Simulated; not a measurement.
The numbers below are computed, except where a source is named.
All-electron atom: Cd4+ in [Kr] 4d7 5p1 (not the ground configuration).

Level of theory: scalar-relativistic Kohn-Sham, LDA (Slater exchange, Perdew-Wang correlation), spin-polarised, spherical densities, finite nucleus; open shells are filled with parallel spins first (spin-orbit coupling, left out, can overturn this in heavy ions); Fermi nuclear charge, rms radius 4.6087 fm (a radial shooting solver on a logarithmic mesh with Libxc functionals).

Energy parts (hartree):
| part | energy |
|---|---|
| total | -5584.10458 |
| kinetic | 5809.24050 |
| electron-nucleus | -13407.24064 |
| Hartree | 2160.95357 |
| exchange-correlation | -147.05802 |

Orbitals (lengths in bohr, moments of r in powers of bohr; <r^-3> diverges for s and p1/2):
orbital  occ.  eigenvalue (hartree)     <r^2>      <r^4>  <r^-3>   <1/r>
1s up       1             -975.8969  0.001252  4.078e-06       -   50.58
1s down     1             -975.8946  0.001252  4.078e-06       -   50.58
2s up       1             -146.9403   0.02047  0.0007197       -   11.51
2s down     1             -146.9125   0.02047  0.0007196       -   11.51
2p up       3             -132.1767   0.01612  0.0005157    4063   11.11
2p down     3             -132.1540   0.01612  0.0005155    4064   11.11
3s up       1             -29.26409    0.1473    0.03322       -   4.057
3s down     1             -29.24381    0.1472    0.03315       -   4.057
3p up       3             -24.42211    0.1484    0.03533   735.7   3.867
3p down     3             -24.40015    0.1482    0.03523   735.8   3.868
3d up       5             -16.82507    0.1334    0.03313   100.9   3.643
3d down     5             -16.79676    0.1332    0.03300   101.0   3.643
4s up       1              -6.16619    0.8485      1.066       -   1.599
4s down     1              -6.06662    0.8472      1.064       -   1.601
4p up       3              -4.70947    0.9967      1.520   133.1   1.455
4p down     3              -4.60843    0.9960      1.520   133.5   1.457
4d up       5              -2.57193     1.475      3.682   12.95   1.177
4d down     2              -2.47107     1.482      3.733   12.94   1.176
5p up       1              -1.41787     6.083      52.85   21.93  0.5581
5p down     0              -1.34435     6.298      57.15   21.07  0.5485

The highest occupied level is 5p up at -38.582 eV. The electron density at the nucleus is 1.63e+05 e/bohr^3 (large components only). Summed over all electrons, <r^2> = 26.75 bohr^2, which gives a Langevin (diamagnetic) susceptibility term of -21.2 x 10^-6 cm^3/mol. Spin moment in Bohr magnetons: 4. The spin density at the nucleus is -2.788 e/bohr^3 (1s -0.299, 2s -1.214, 3s -0.124, 4s -1.151). The density falls to 0.001 e/bohr^3 at r = 3.48 bohr.

Time and hardware: the calculation behind this needed 0.24 s of wall time on one thread (processor not recorded).
